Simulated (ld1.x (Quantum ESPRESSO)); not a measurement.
Ra: PAW pseudisation with LDA (PZ), fully relativistic reference atom.

The input file (ld1.x (Quantum ESPRESSO) 7.5):

```
&input
   title='Ra', zed=88., rel=2, dft='PZ', iswitch=3,
   config='[Rn] 6d0 7s0 7p0', rel_dist='average',
   nld=5, rlderiv=4.20, eminld=-5.0, emaxld=5.0, deld=0.02
 /
 &inputp
   pseudotype=3, lpaw=.true., tm=.true., lloc=-1, rcloc=3.50,
   nlcc=.false.,
   which_augfun='BESSEL', rmatch_augfun=2.00,
   file_pseudopw='Ra.UPF', file_wfcaegen='ae.wfc', file_wfcncgen='nc.wfc', file_beta='beta', file_chi='chi', file_wfcusgen='us.wfc'
 /
6
6S  1  0   2.00   0.00  2.10  2.60  0.0
7S  2  0   0.00   0.00  2.10  2.60  0.0
6P  2  1   6.00   0.00  2.60  2.70  0.0
7P  3  1   0.00   0.00  2.60  2.70  0.0
6D  3  2   0.00   0.00  3.10  3.85  0.0
6D  3  2   0.00  -0.45  3.10  3.85  0.0
 &test
   configts(1)='6s2 6p6 6d0 7s0 7p0'
 /
```

Command:

```bash
ld1.x < Ra.in > Ra.out
```

Resulting log (shortened: banner, matrices, multipoles, cross overlaps and the repeated all-electron block are left out):

```
[... start of the log left out ...]
     Speed at rcutus      0.211 a.u.,  v/c =  0.001539,  (v/c)^2 = -0.00000237

     Wfc 6P LC norm =  0.99986581 SC norm =  0.00013411 missing  0.00000008
     Speed at rcutus      0.271 a.u.,  v/c =  0.001979,  (v/c)^2 =  0.00000391

     Wfc 7P LC norm =  0.99996547 SC norm =  0.00003430 missing  0.00000023
     Speed at rcutus      0.303 a.u.,  v/c =  0.002208,  (v/c)^2 =  0.00000488

     Wfc 7P LC norm =  0.99997050 SC norm =  0.00002696 missing  0.00000254
     Speed at rcutus      0.119 a.u.,  v/c =  0.000870,  (v/c)^2 =  0.00000076

     Wfc 6D LC norm =  0.99993891 SC norm =  0.00006103 missing  0.00000006
     Speed at rcutus      0.314 a.u.,  v/c =  0.002295,  (v/c)^2 =  0.00000527

     Wfc 6D LC norm =  0.99994246 SC norm =  0.00005606 missing  0.00000148
     Speed at rcutus      0.337 a.u.,  v/c =  0.002459,  (v/c)^2 =  0.00000605
      Wfc-us  6S rcutus= 2.580  Estimated cut-off energy=     8.28 Ry
      Wfc-us  7S rcutus= 2.580  Estimated cut-off energy=    16.66 Ry
      Wfc-us  6P rcutus= 2.712  Estimated cut-off energy=    11.50 Ry
      Wfc-us  6P rcutus= 2.712  Estimated cut-off energy=    11.20 Ry
      Wfc-us  7P rcutus= 2.712  Estimated cut-off energy=    20.93 Ry
      Wfc-us  7P rcutus= 2.712  Estimated cut-off energy=    18.63 Ry
      Wfc-us  6D rcutus= 3.848  Estimated cut-off energy=     7.93 Ry
      Wfc-us  6D rcutus= 3.848  Estimated cut-off energy=     7.90 Ry
      Wfc-us  6D rcutus= 3.848  Estimated cut-off energy=    32.52 Ry
      Wfc-us  6D rcutus= 3.848  Estimated cut-off energy=    10.43 Ry

     Required augmentation: BESSEL   radius:    2.000000
     Suggested rho cutoff for augmentation:  24.60 Ry

 %%%%%%%%%%%%%%%%%%%%%%%%%%%%%%%%%%%%%%%%%%%%%%%%%%%%%%%%%%%%%%%%%%%%%%%%%%%%%%
     Error in routine new_paw_hamiltonian (1):
     negative rho
 %%%%%%%%%%%%%%%%%%%%%%%%%%%%%%%%%%%%%%%%%%%%%%%%%%%%%%%%%%%%%%%%%%%%%%%%%%%%%%

     stopping ...
```

The run stopped because the spherical valence density built from the smooth waves and the augmentation charge turned negative at some radius.

The run took about 0.29 s on one core of a shared server CPU.
